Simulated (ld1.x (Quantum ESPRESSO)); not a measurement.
## Plane-wave convergence, TM potential for selenium (Se)

```json
{
  "Element": "Se (Z = 34)",
  "Generator": "ld1.x (Quantum ESPRESSO) 7.5",
  "Type": "norm-conserving Troullier–Martins (Kleinman–Bylander form)",
  "Functional": "LDA (PZ)",
  "Relativity": "scalar-relativistic",
  "Frozen core": "[Ar] 3d10",
  "Valence charge": "6",
  "Reference configuration": "4s2 4p4",
  "Partial waves": "4s (bound): rc 1.25 bohr; 4d channel at 0.01 Ry: rc 1.90 bohr; 4p (bound): rc 1.80 bohr",
  "Local potential": "the p channel",
  "Core correction": "Bessel-smoothed model core inside 1.25 bohr"
}
```

The pseudo-atom Hamiltonian at the reference potential is diagonalised in spherical Bessel functions j_l(qr) that vanish at 20 bohr, with q² up to the cutoff. All-electron valence levels (Ry): 4s -1.2852, 4p -0.4896.

How do the lowest levels (Ry) of each channel move with the cutoff, and are there ghosts?

```
cutoff (Ry)     s #1    d #1    d #2     p #1    f #1    f #2  Σ f·Δε (mRy)
          8  -1.1232  0.0690  0.1536  -0.4784  0.1165  0.2478         368.7
         18  -1.2430  0.0681  0.1479  -0.4855  0.1165  0.2477         100.3
         35  -1.2655  0.0679  0.1467  -0.4893  0.1165  0.2477          40.4
         55  -1.2814  0.0679  0.1467  -0.4895  0.1165  0.2477           7.6
         90  -1.2840  0.0679  0.1466  -0.4896  0.1165  0.2477           2.2
        140  -1.2849  0.0679  0.1466  -0.4896  0.1165  0.2477           0.6
        400  -1.2852  0.0679  0.1466  -0.4896  0.1165  0.2477           0.0
```

Result: no extra level below or beside the all-electron valence levels (s, d, p, f tested); 10 mRy is reached at 50 Ry and 1 mRy at 110 Ry.

Time and hardware: the run behind this took 1.4 s of wall time on one thread (processor not recorded).
